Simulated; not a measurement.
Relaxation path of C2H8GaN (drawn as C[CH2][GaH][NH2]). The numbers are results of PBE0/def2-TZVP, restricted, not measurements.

SMILES: [NH2][GaH][CH2]C
```xyz
12

C     -0.6384    -0.5380    -0.4398
Ga     0.9109     0.4289     0.3299
N      2.6835     0.0504     0.1212
C     -1.9209     0.0258     0.1741
H     -0.6187    -1.5979    -0.1733
H     -0.6856    -0.4600    -1.5375
H      0.5849     1.9698     0.8985
H      3.0677    -0.8833     0.4044
H      3.0954     0.3849    -0.7816
H     -1.7022     0.0920     1.2759
H     -2.8056    -0.5594    -0.0699
H     -1.9708     1.0869    -0.2019
```
Charge 0, spin multiplicity 1.

Energy above the end point at the optimiser's evaluations (trial steps that it rejected included):

(evaluation, kcal/mol): (1, 20.63); (2, 10.78); (3, 7.61); (4, 4.17); (5, 1.64); (6, 0.40); (7, 0.14); (8, 0.37); (9, 0.01); (10, 0.00); (11, 0.00); (12, 0.00); (13, 0.00)

Distances along the way (Å):

| evaluation | Ga2–H7 | N3–H8 | N3–H9 |
|---|---|---|---|
| 1 | 1.67 | 1.05 | 1.05 |
| 3 | 1.58 | 1.04 | 1.03 |
| 5 | 1.57 | 1.02 | 1.02 |
| 8 | 1.57 | 1.01 | 1.01 |
| 10 | 1.57 | 1.01 | 1.01 |
| 13 | 1.57 | 1.01 | 1.01 |

Outcome: the intended bonds are there; very flat minimum (lowest mode 16 cm⁻¹; its symmetry is not resolved) (C1). Another start of this set ends 11.1 kcal/mol lower at this level ([CH3][Ga]([CH3])[NH2]; C2v).
